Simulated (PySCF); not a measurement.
PySCF input file for AlClH2S2, SMILES [Cl][Al]([SH])[SH], ωB97X/def2-TZVPD. Geometry optimised at PBE0-D3(BJ)/def2-SVP. Other conformers were not sampled.

```python
import numpy as np
from pyscf import gto, scf, dft, lo
from pyscf.data import radii
from pyscf.prop.polarizability import rks as pol

mol = gto.M(
    atom='''
    Al    0.00000000   -0.00000000    0.01483060
    Cl   -0.00000000   -0.00000002    2.10745486
    S    -0.00000000   -1.93035319   -0.98618466
    H    -0.00000000   -1.40266969   -2.23081086
    S    -0.00000000    1.93035320   -0.98618463
    H     0.00000000    1.40266972   -2.23081084
    ''',
    basis='def2-TZVPD',
    charge=0,
    spin=0,
    symmetry=True,
    max_memory=1600,
    verbose=4,
)
mf = dft.RKS(mol, xc='wb97x').density_fit(auxbasis='def2-universal-jkfit')
mf.grids.level = 3
mf.conv_tol = 1e-10
mf.max_cycle = 100
mf.kernel()
mf.analyze()

# [left out here: the lines that compute and print the populations, bond orders and multipoles]
```

Log of the run:

```
PySCF version 2.14.0

[INPUT] verbose = 4
[INPUT] num. atoms = 6
[INPUT] num. electrons = 64
[INPUT] charge = 0
[INPUT] spin (= nelec alpha-beta = 2S) = 0
[INPUT] symmetry True subgroup None
[INPUT] Mole.unit = angstrom
[INPUT] Symbol           X                Y                Z      unit          X                Y                Z       unit  Magmom
[INPUT]  1 Al     0.000000000000   0.000000000000   0.014830600000 AA    0.000000000000   0.000000000000   0.028025772263 Bohr   0.0
[INPUT]  2 Cl     0.000000000000  -0.000000020000   2.107454860000 AA    0.000000000000  -0.000000037795   3.982512505284 Bohr   0.0
[INPUT]  3 S      0.000000000000  -1.930353190000  -0.986184660000 AA    0.000000000000  -3.647838852781  -1.863618915647 Bohr   0.0
[INPUT]  4 H      0.000000000000  -1.402669690000  -2.230810860000 AA    0.000000000000  -2.650661557329  -4.215621561105 Bohr   0.0
[INPUT]  5 S      0.000000000000   1.930353200000  -0.986184630000 AA    0.000000000000   3.647838871678  -1.863618858956 Bohr   0.0
[INPUT]  6 H      0.000000000000   1.402669720000  -2.230810840000 AA    0.000000000000   2.650661614020  -4.215621523311 Bohr   0.0

nuclear repulsion = 297.774846894415
point group symmetry = C2v
symmetry origin: [ 0.00000000e+00 -4.42904555e-09  2.36215758e-09]
symmetry axis x: [-1. -0. -0.]
symmetry axis y: [0.00000000e+00 1.00000000e+00 2.02816046e-09]
symmetry axis z: [ 0.00000000e+00 -2.02816046e-09  1.00000000e+00]
num. orbitals of irrep A1 = 77
num. orbitals of irrep A2 = 25
num. orbitals of irrep B1 = 38
num. orbitals of irrep B2 = 59
number of shells = 73
number of NR pGTOs = 307
number of NR cGTOs = 199
basis = def2-TZVPD
ecp = {}


[settings echo left out]
init E= -1500.52855454036
HOMO (A2) = -0.340939719523911  LUMO (A1) = -0.0424770027852901  gap/eV = 8.12158
cycle= 1 E= -1500.35595467789  delta_E= 0.173  |g|= 0.417  |ddm|= 2.05
HOMO (A2) = -0.378137247807835  LUMO (A1) = 0.000530172317002808  gap/eV = 10.30407
[...]
MO #148 (A2 #20), energy= 2.01152911493594 occ= 0
MO #149 (B1 #29), energy= 2.06189871736347 occ= 0
MO #150 (B2 #43), energy= 2.06784527016355 occ= 0
MO #151 (A2 #21), energy= 2.07320065749714 occ= 0
MO #152 (A1 #59), energy= 2.07856992470225 occ= 0
MO #153 (B1 #30), energy= 2.0911948560648 occ= 0
MO #154 (B2 #44), energy= 2.09655718729783 occ= 0
MO #155 (A1 #60), energy= 2.10993236214661 occ= 0
MO #156 (A2 #22), energy= 2.11566760978207 occ= 0
MO #157 (A1 #61), energy= 2.15578688356496 occ= 0
MO #158 (B2 #45), energy= 2.16295451303321 occ= 0
MO #159 (B1 #31), energy= 2.17247012999835 occ= 0
MO #160 (A1 #62), energy= 2.19045505112754 occ= 0
MO #161 (B2 #46), energy= 2.19939479912015 occ= 0
MO #162 (B2 #47), energy= 2.26945547815091 occ= 0
MO #163 (B1 #32), energy= 2.28035876580083 occ= 0
MO #164 (A2 #23), energy= 2.28409263001476 occ= 0
MO #165 (A1 #63), energy= 2.28722567449688 occ= 0
MO #166 (B1 #33), energy= 2.29964501442917 occ= 0
MO #167 (A2 #24), energy= 2.31534347792579 occ= 0
MO #168 (B2 #48), energy= 2.32850582947686 occ= 0
MO #169 (A1 #64), energy= 2.36722419881915 occ= 0
MO #170 (B1 #34), energy= 2.4553939259157 occ= 0
MO #171 (B2 #49), energy= 2.45604951920265 occ= 0
MO #172 (A1 #65), energy= 2.46590878576382 occ= 0
MO #173 (B1 #35), energy= 2.51222170848437 occ= 0
MO #174 (B2 #50), energy= 2.51739842957269 occ= 0
MO #175 (A1 #66), energy= 2.5760887158561 occ= 0
MO #176 (A1 #67), energy= 2.60781136090128 occ= 0
MO #177 (B2 #51), energy= 2.78395662653193 occ= 0
MO #178 (B2 #52), energy= 2.88679426224169 occ= 0
MO #179 (A1 #68), energy= 2.90260209684179 occ= 0
MO #180 (B2 #53), energy= 2.93305682513963 occ= 0
MO #181 (A1 #69), energy= 3.03629387474821 occ= 0
MO #182 (A1 #70), energy= 3.10918414384431 occ= 0
MO #183 (B2 #54), energy= 3.13759418916406 occ= 0
MO #184 (A1 #71), energy= 7.94121186915187 occ= 0
MO #185 (A2 #25), energy= 9.03927176579571 occ= 0
MO #186 (B1 #36), energy= 9.04258678965883 occ= 0
MO #187 (A1 #72), energy= 9.14780304688419 occ= 0
MO #188 (B2 #55), energy= 9.19723147008055 occ= 0
MO #189 (B1 #37), energy= 9.28808658342654 occ= 0
MO #190 (A1 #73), energy= 9.3643907082979 occ= 0
MO #191 (B2 #56), energy= 9.37173900045522 occ= 0
MO #192 (A1 #74), energy= 9.65686091263644 occ= 0
MO #193 (B2 #57), energy= 9.6832209354954 occ= 0
MO #194 (B1 #38), energy= 10.8955807194122 occ= 0
MO #195 (B2 #58), energy= 10.985696925053 occ= 0
MO #196 (A1 #75), energy= 11.2294484979167 occ= 0
MO #197 (B2 #59), energy= 19.3049466945117 occ= 0
MO #198 (A1 #76), energy= 19.3360502189764 occ= 0
MO #199 (A1 #77), energy= 25.2479729508505 occ= 0
 ** Mulliken pop on meta-lowdin orthogonal AOs  **
 ** Mulliken pop  **
pop of  0 Al 1s           1.99997
pop of  0 Al 2s           1.99947
pop of  0 Al 3s           0.74577
pop of  0 Al 4s           0.00777
pop of  0 Al 5s           0.00012
pop of  0 Al 6s           0.00061
pop of  0 Al 2px          1.99983
pop of  0 Al 2py          1.99983
pop of  0 Al 2pz          1.99983
pop of  0 Al 3px          0.35513
pop of  0 Al 3py          0.57226
pop of  0 Al 3pz          0.46451
pop of  0 Al 4px          0.00207
pop of  0 Al 4py          0.01205
pop of  0 Al 4pz          0.00951
pop of  0 Al 5px          0.00047
pop of  0 Al 5py          0.00109
pop of  0 Al 5pz          0.00078
pop of  0 Al 6px          0.00005
pop of  0 Al 6py          0.00039
pop of  0 Al 6pz          0.00039
pop of  0 Al 3dxy         0.01224
pop of  0 Al 3dyz         0.00983
pop of  0 Al 3dz^2        0.00499
pop of  0 Al 3dxz         0.01094
pop of  0 Al 3dx2-y2      0.00437
pop of  0 Al 4dxy         0.00002
pop of  0 Al 4dyz         0.00124
pop of  0 Al 4dz^2        0.00194
pop of  0 Al 4dxz         0.00006
pop of  0 Al 4dx2-y2      0.00093
pop of  0 Al 5dxy         0.00078
pop of  0 Al 5dyz         0.00295
pop of  0 Al 5dz^2        0.00332
pop of  0 Al 5dxz         0.00075
pop of  0 Al 5dx2-y2      0.00143
pop of  0 Al 4f-3         0.00050
pop of  0 Al 4f-2         0.00041
pop of  0 Al 4f-1         0.00137
pop of  0 Al 4f+0         0.00146
pop of  0 Al 4f+1         0.00099
pop of  0 Al 4f+2         0.00113
pop of  0 Al 4f+3         0.00109
pop of  1 Cl 1s           1.99999
pop of  1 Cl 2s           1.99974
pop of  1 Cl 3s           1.81454
pop of  1 Cl 4s           0.00113
pop of  1 Cl 5s           0.00081
pop of  1 Cl 6s           0.00029
pop of  1 Cl 2px          1.99993
pop of  1 Cl 2py          1.99993
pop of  1 Cl 2pz          1.99991
pop of  1 Cl 3px          1.89395
pop of  1 Cl 3py          1.91987
pop of  1 Cl 3pz          1.67049
pop of  1 Cl 4px          0.00121
pop of  1 Cl 4py          0.00311
pop of  1 Cl 4pz          0.00138
pop of  1 Cl 5px          0.00041
pop of  1 Cl 5py          0.00058
pop of  1 Cl 5pz          0.00057
pop of  1 Cl 6px          0.00040
pop of  1 Cl 6py          0.00034
pop of  1 Cl 6pz          0.00014
pop of  1 Cl 7px          0.00009
pop of  1 Cl 7py          0.00008
pop of  1 Cl 7pz          0.00011
pop of  1 Cl 3dxy         0.00010
pop of  1 Cl 3dyz         0.00343
pop of  1 Cl 3dz^2        0.01085
pop of  1 Cl 3dxz         0.00437
pop of  1 Cl 3dx2-y2      0.00002
pop of  1 Cl 4dxy         0.00014
pop of  1 Cl 4dyz         0.00085
pop of  1 Cl 4dz^2        0.00099
pop of  1 Cl 4dxz         0.00065
pop of  1 Cl 4dx2-y2      0.00001
pop of  1 Cl 5dxy         0.00015
pop of  1 Cl 5dyz         0.00025
pop of  1 Cl 5dz^2        0.00012
pop of  1 Cl 5dxz         0.00001
pop of  1 Cl 5dx2-y2      0.00002
pop of  1 Cl 4f-3         0.00000
pop of  1 Cl 4f-2         0.00001
pop of  1 Cl 4f-1         0.00025
pop of  1 Cl 4f+0         0.00075
pop of  1 Cl 4f+1         0.00030
pop of  1 Cl 4f+2         0.00001
pop of  1 Cl 4f+3         0.00000
pop of  2 S 1s            1.99999
pop of  2 S 2s            1.99971
pop of  2 S 3s            1.67638
pop of  2 S 4s            0.00202
pop of  2 S 5s            0.00083
pop of  2 S 6s            0.00028
pop of  2 S 2px           1.99992
pop of  2 S 2py           1.99990
pop of  2 S 2pz           1.99986
pop of  2 S 3px           1.84413
pop of  2 S 3py           1.59251
pop of  2 S 3pz           1.15772
pop of  2 S 4px           0.00120
pop of  2 S 4py           0.00109
pop of  2 S 4pz           0.00886
pop of  2 S 5px           0.00050
pop of  2 S 5py           0.00060
pop of  2 S 5pz           0.00030
pop of  2 S 6px           0.00053
pop of  2 S 6py           0.00038
pop of  2 S 6pz           0.00017
pop of  2 S 7px           0.00005
pop of  2 S 7py           0.00023
pop of  2 S 7pz           0.00012
pop of  2 S 3dxy          0.00677
pop of  2 S 3dyz          0.01120
pop of  2 S 3dz^2         0.00516
pop of  2 S 3dxz          0.00008
pop of  2 S 3dx2-y2       0.00906
pop of  2 S 4dxy          0.00064
pop of  2 S 4dyz          0.00021
pop of  2 S 4dz^2         0.00135
pop of  2 S 4dxz          0.00017
pop of  2 S 4dx2-y2       0.00088
pop of  2 S 5dxy          0.00011
pop of  2 S 5dyz          0.00012
pop of  2 S 5dz^2         0.00021
pop of  2 S 5dxz          0.00014
pop of  2 S 5dx2-y2       0.00020
pop of  2 S 4f-3          0.00040
pop of  2 S 4f-2          0.00003
pop of  2 S 4f-1          0.00027
pop of  2 S 4f+0          0.00033
pop of  2 S 4f+1          0.00019
pop of  2 S 4f+2          0.00025
pop of  2 S 4f+3          0.00033
pop of  3 H 1s            0.87580
pop of  3 H 2s            0.00585
pop of  3 H 3s            0.00111
pop of  3 H 2px           0.00175
pop of  3 H 2py           0.00074
pop of  3 H 2pz           0.00395
pop of  3 H 3px           0.00016
pop of  3 H 3py           0.00156
pop of  3 H 3pz           0.00025
pop of  4 S 1s            1.99999
pop of  4 S 2s            1.99971
pop of  4 S 3s            1.67638
pop of  4 S 4s            0.00202
pop of  4 S 5s            0.00083
pop of  4 S 6s            0.00028
pop of  4 S 2px           1.99992
pop of  4 S 2py           1.99990
pop of  4 S 2pz           1.99986
pop of  4 S 3px           1.84413
pop of  4 S 3py           1.59251
pop of  4 S 3pz           1.15772
pop of  4 S 4px           0.00120
pop of  4 S 4py           0.00109
pop of  4 S 4pz           0.00886
pop of  4 S 5px           0.00050
pop of  4 S 5py           0.00060
pop of  4 S 5pz           0.00030
pop of  4 S 6px           0.00053
pop of  4 S 6py           0.00038
pop of  4 S 6pz           0.00017
pop of  4 S 7px           0.00005
pop of  4 S 7py           0.00023
pop of  4 S 7pz           0.00012
pop of  4 S 3dxy          0.00677
pop of  4 S 3dyz          0.01120
pop of  4 S 3dz^2         0.00516
pop of  4 S 3dxz          0.00008
pop of  4 S 3dx2-y2       0.00906
pop of  4 S 4dxy          0.00064
pop of  4 S 4dyz          0.00021
pop of  4 S 4dz^2         0.00135
pop of  4 S 4dxz          0.00017
pop of  4 S 4dx2-y2       0.00088
pop of  4 S 5dxy          0.00011
pop of  4 S 5dyz          0.00012
pop of  4 S 5dz^2         0.00021
pop of  4 S 5dxz          0.00014
pop of  4 S 5dx2-y2       0.00020
pop of  4 S 4f-3          0.00040
pop of  4 S 4f-2          0.00003
pop of  4 S 4f-1          0.00027
pop of  4 S 4f+0          0.00033
pop of  4 S 4f+1          0.00019
pop of  4 S 4f+2          0.00025
pop of  4 S 4f+3          0.00033
pop of  5 H 1s            0.87580
pop of  5 H 2s            0.00585
pop of  5 H 3s            0.00111
pop of  5 H 2px           0.00175
pop of  5 H 2py           0.00074
pop of  5 H 2pz           0.00395
pop of  5 H 3px           0.00016
pop of  5 H 3py           0.00156
pop of  5 H 3pz           0.00025
 [note: PySCF takes these on meta-Lowdin orbitals]
 ** Mulliken atomic charges  **
charge of    0Al =      0.76536
charge of    1Cl =     -0.33231
charge of    2S =     -0.32535
charge of    3H =      0.10882
charge of    4S =     -0.32535
charge of    5H =      0.10882
Dipole moment(X, Y, Z, Debye):  0.00000,  0.00000, -2.08101
Mulliken charges [ 0.4632 -0.2088 -0.2871  0.1599 -0.2871  0.1599] spin [0. 0. 0. 0. 0. 0.]
lowdin charges [-0.5997  0.2337  0.3932 -0.2102  0.3932 -0.2102] spin [0. 0. 0. 0. 0. 0.]
meta_lowdin charges [ 0.7654 -0.3323 -0.3253  0.1088 -0.3253  0.1088] spin [0. 0. 0. 0. 0. 0.]
IAO charges [ 0.8613 -0.358  -0.3556  0.1039 -0.3556  0.1039] spin [0. 0. 0. 0. 0. 0.]
bond order Al1-Cl2: Mayer 1.157, Wiberg (Lowdin) 2.047
bond order Al1-S3: Mayer 1.200, Wiberg (Lowdin) 1.673
bond order Cl2-S3: Mayer 0.016, Wiberg (Lowdin) 0.230
bond order Al1-H4: Mayer 0.022, Wiberg (Lowdin) 0.251
bond order S3-H4: Mayer 0.968, Wiberg (Lowdin) 1.405
bond order Al1-S5: Mayer 1.200, Wiberg (Lowdin) 1.673
bond order Cl2-S5: Mayer 0.016, Wiberg (Lowdin) 0.230
bond order S3-S5: Mayer 0.027, Wiberg (Lowdin) 0.210
bond order Al1-H6: Mayer 0.022, Wiberg (Lowdin) 0.251
bond order S5-H6: Mayer 0.968, Wiberg (Lowdin) 1.405
dipole / D [ 0.     0.    -2.081] traceless quadrupole (Buckingham) / D A [[ 1.1149  0.      0.    ]
 [ 0.     -6.786  -0.    ]
 [ 0.     -0.      5.6711]]
ESP charges [ 0.4617 -0.158  -0.3135  0.1616 -0.3135  0.1616]
Isotropic polarizability 80.6459448788
Polarizability anisotropy 24.1727887439
```

Self-consistency was reached.
